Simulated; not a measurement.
Isoelectronic series with 66 electrons, each ion in its NIST ground configuration. Calculated with a radial shooting solver on a logarithmic mesh with Libxc functionals: Dirac Kohn-Sham, PBE, spin-unpolarised, spherical densities, point nucleus; open shells fill j = l - 1/2 first. Total energies (hartree) and mean radii <r> (bohr):

| ion | configuration | E (hartree) | 5p3/2 | 5p1/2 |
|---|---|---|---|---|
| U26+ | [Kr] 4d10 4f14 5s2 5p4 | -27811.5625 | 0.6969 | 0.6418 |
| Np27+ | [Kr] 4d10 4f14 5s2 5p4 | -28582.0750 | 0.6821 | 0.6271 |
| Pu28+ | [Kr] 4d10 4f14 5s2 5p4 | -29366.9158 | 0.6680 | 0.6130 |
| Am29+ | [Kr] 4d10 4f14 5s2 5p4 | -30166.3619 | 0.6544 | 0.5994 |
| Cm30+ | [Kr] 4d10 4f14 5s2 5p4 | -30980.7066 | 0.6414 | 0.5863 |
| Bk31+ | [Kr] 4d10 4f14 5s2 5p4 | -31810.2604 | 0.6289 | 0.5738 |
| Cf32+ | [Kr] 4d10 4f14 5s2 5p4 | -32655.3529 | 0.6169 | 0.5616 |
| Es33+ | [Kr] 4d10 4f14 5s2 5p4 | -33516.3341 | 0.6053 | 0.5499 |
| Fm34+ | [Kr] 4d10 4f14 5s2 5p4 | -34393.5764 | 0.5942 | 0.5386 |
| Md35+ | [Kr] 4d10 4f14 5s2 5p4 | -35287.4766 | 0.5835 | 0.5277 |
| No36+ | [Kr] 4d10 4f14 5s2 5p4 | -36198.4582 | 0.5731 | 0.5171 |
| Lr37+ | [Kr] 4d10 4f14 5s2 5p4 | -37126.9742 | 0.5632 | 0.5069 |

Time and hardware: 12 timed runs behind this took 0.15 to 0.16 s of wall time each (median 0.15 s), on one thread (processor not recorded).
